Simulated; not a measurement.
Ligand exchange: GeH2(CH3)2 + In(SH)3 → GeH2(CH3)(SH) + In(CH3)(SH)2

Species: GeH2(CH3)2, singlet; In(SH)3, singlet; GeH2(CH3)(SH), singlet; In(CH3)(SH)2, singlet. The partners trade CH3 for SH: Ge–CH3 and In–SH bonds give way to Ge–SH and In–CH3.

Shapes, held fixed at every level: PBE0-D4/def2-TZVP. Flexible molecules stand in one conformer, not always the lowest. Programs: an electronic-structure code. Electronic energies: no zero-point or thermal term.

(1) Estimate ΔE of this reaction.

Results:

(1) The highest level, CCSD(T)/def2-TZVPP, gives ΔE = +38.9 kJ/mol; the levels span +38.0 to +47.3. The column of differences is taken from that level and isn't an error. No measured value is set beside it here. For atoms past krypton def2 sets carry core potentials with scalar relativity. Relativity is left out for Ge unless named. Correlated rows may include outer-core shells of Ge, In, which these sets cover unevenly.

| level | kind | ΔE (kJ/mol) | less CCSD(T)/def2-TZVPP |
| --- | --- | --- | --- |
| HF/def2-SVP | Hartree–Fock | +47.3 | +8.4 |
| BHLYP-D4/def2-TZVPP | global hybrid | +40.8 | +1.9 |
| r2SCAN0-D4/def2-TZVPP | global hybrid | +39.6 | +0.7 |
| wB97M-V/def2-TZVPP | range-separated hybrid | +38.0 | -0.9 |
| wB97X-V/def2-TZVPP | range-separated hybrid | +38.1 | -0.8 |
| MP2/def2-SVP | perturbation theory | +46.0 | +7.1 |
| CCSD(T)/def2-TZVPP | coupled cluster or CI | +38.9 | 0.0 |

Run times: 27 timed runs behind this (inputs of 7 to 11 atoms) needed 2 s to 4.2 min of wall time each (median 6.5 s), on 2 to 4 threads of various AMD EPYC and Intel Xeon processors (where recorded), plus one NVIDIA H100 GPU for 2 of the runs. Some hosts and some GPUs were shared, and the program was a development build.
